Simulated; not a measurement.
Species: the niobium ion Nb37+. Configuration: [He] 2s2. All-electron calculation, scalar-relativistic Kohn-Sham, r2SCAN, spin-polarised, spherical densities, finite nucleus; meta-GGA in the generalised Kohn-Sham scheme; Fermi nuclear charge, rms radius 4.324 fm. Program: a radial shooting solver on a logarithmic mesh with Libxc functionals.

Radial electron density D(r) = 4 pi r^2 rho(r):

```
   r/bohr * D(r) (the largest magnitude, 48.4, reaches the edge; | marks zero)
 0.003179 |      *
 0.003852 |        *
 0.004668 |           *
 0.005656 |               *
 0.006853 |                    *
 0.008237 |                          *
 0.009981 |                                *
  0.01209 |                                       *
  0.01465 |                                              *
  0.01775 |                                                   *
  0.02151 |                                                      *
  0.02586 |                                                     *
  0.03133 |                                                *
  0.03796 |                                       *
    0.046 |                             *
  0.05574 |                   *
  0.06753 |             *
  0.08183 |            *
  0.09836 |               *
   0.1192 |                 *
   0.1444 |                *
    0.175 |           *
    0.212 |      *
   0.2569 |  *
   0.3088 |*
   0.3741 *
   0.4533 *
```

D(r) has 2 maxima, at r = 0.0226, 0.125 bohr, and minima at 0.0774 bohr, inside which lie 2.07 electrons.

Time and hardware: the calculation behind this took 0.08 s on one thread (processor not recorded).
